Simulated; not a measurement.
The numbers below are computed, except where a source is named.
W2+, configuration [Kr] 4d10 4f14 5s1 5p6 5d4 6p1 (not the ground configuration). Code: a radial shooting solver on a logarithmic mesh with Libxc functionals. Model: Dirac Kohn-Sham, LDA (Slater exchange, Perdew-Wang correlation), spin-unpolarised, spherical densities, finite nucleus; open shells are shared between the two j in proportion to 2j + 1; Fermi nuclear charge, rms radius 5.3658 fm.

Unscreened Slater integrals over Kohn-Sham orbitals (hartree). Large and small components are both included.

| integral | value |
|---|---|
| F0(6p3/2,6p3/2) | 0.26848 |
| F2(6p3/2,6p3/2) | 0.14731 |
| F0(6p3/2,6p1/2) | 0.27731 |
| G2(6p3/2,6p1/2) | 0.14941 |
| F0(6p3/2,5d5/2) | 0.32329 |
| F2(6p3/2,5d5/2) | 0.11495 |
| G1(6p3/2,5d5/2) | 0.056500 |
| G3(6p3/2,5d5/2) | 0.045995 |
| F0(6p3/2,5d3/2) | 0.32472 |
| F2(6p3/2,5d3/2) | 0.11224 |
| G1(6p3/2,5d3/2) | 0.051616 |
| G3(6p3/2,5d3/2) | 0.042927 |
| F0(6p1/2,6p1/2) | 0.28753 |
| F0(6p1/2,5d5/2) | 0.34249 |
| G3(6p1/2,5d5/2) | 0.058994 |
| F0(6p1/2,5d3/2) | 0.34417 |
| G1(6p1/2,5d3/2) | 0.070706 |
| F0(5d5/2,5d5/2) | 0.51166 |
| F2(5d5/2,5d5/2) | 0.26581 |
| F4(5d5/2,5d5/2) | 0.17550 |
| F0(5d5/2,5d3/2) | 0.51879 |
| F2(5d5/2,5d3/2) | 0.26937 |
| G2(5d5/2,5d3/2) | 0.26912 |
| G4(5d5/2,5d3/2) | 0.17774 |
| F0(5d3/2,5d3/2) | 0.52628 |
| F2(5d3/2,5d3/2) | 0.27344 |

The run behind this took 0.24 s (wall time) on one thread (processor not recorded).
